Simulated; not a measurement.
Am VI, configuration [Rn] 5f4 (the NIST ground configuration). Method: scalar-relativistic Kohn-Sham, PBE, spin-polarised, spherical densities, finite nucleus; open shells are filled with parallel spins first (spin-orbit coupling, left out, can overturn this in heavy ions); Fermi nuclear charge, rms radius 5.9048 fm; computed with a radial shooting solver on a logarithmic mesh with Libxc functionals.

Local quantities along the radius. ELF = 1/(1 + alpha^2) is the electron localisation function; alpha = (tau - tau_W)/tau_unif compares the Pauli kinetic energy density with that of the uniform gas (summed over spins); 4 pi r^2 rho is in e/bohr. tau is taken from the large components.

| r (bohr) | ELF | alpha | 4 pi r^2 rho |
|---|---|---|---|
| 0.00146 | 0.999 | 0.02554 | 41.35 |
| 0.001947 | 0.999 | 0.03162 | 57.05 |
| 0.002618 | 0.998 | 0.04171 | 76.77 |
| 0.003492 | 0.997 | 0.05865 | 98.17 |
| 0.004657 | 0.992 | 0.09006 | 118.8 |
| 0.006261 | 0.976 | 0.1564 | 134.1 |
| 0.008351 | 0.917 | 0.3008 | 138.6 |
| 0.01114 | 0.720 | 0.6239 | 132.0 |
| 0.01498 | 0.417 | 1.184 | 122.2 |
| 0.01997 | 0.346 | 1.375 | 126.6 |
| 0.02664 | 0.543 | 0.9172 | 153.8 |
| 0.03582 | 0.735 | 0.6008 | 184.8 |
| 0.04777 | 0.674 | 0.6949 | 181.3 |
| 0.06371 | 0.395 | 1.239 | 153.3 |
| 0.08566 | 0.445 | 1.116 | 159.7 |
| 0.1143 | 0.695 | 0.6620 | 182.6 |
| 0.1524 | 0.537 | 0.9289 | 145.5 |
| 0.2049 | 0.332 | 1.420 | 113.8 |
| 0.2733 | 0.676 | 0.6929 | 133.4 |
| 0.3645 | 0.624 | 0.7770 | 98.78 |
| 0.4861 | 0.307 | 1.502 | 51.30 |
| 0.6535 | 0.606 | 0.8061 | 42.46 |
| 0.8717 | 0.534 | 0.9347 | 28.74 |
| 1.163 | 0.414 | 1.191 | 16.23 |
| 1.563 | 0.623 | 0.7773 | 9.392 |
| 2.085 | 0.540 | 0.9223 | 3.255 |
| 2.781 | 0.129 | 2.596 | 0.4715 |
| 3.738 | 0.003 | 18.63 | 0.02001 |
| 4.986 | 0.000 | 384.2 | 0.0002046 |

On this mesh the ELF has minima near r = 0.017, 0.074, 0.20, 0.49, 1.2 bohr, which separate the shells, and maxima near 0.041 (0.74), 0.11 (0.70), 0.32 (0.71), 0.75 (0.64), 1.8 (0.64).

The calculation behind this took 0.34 s on one thread (processor not recorded).
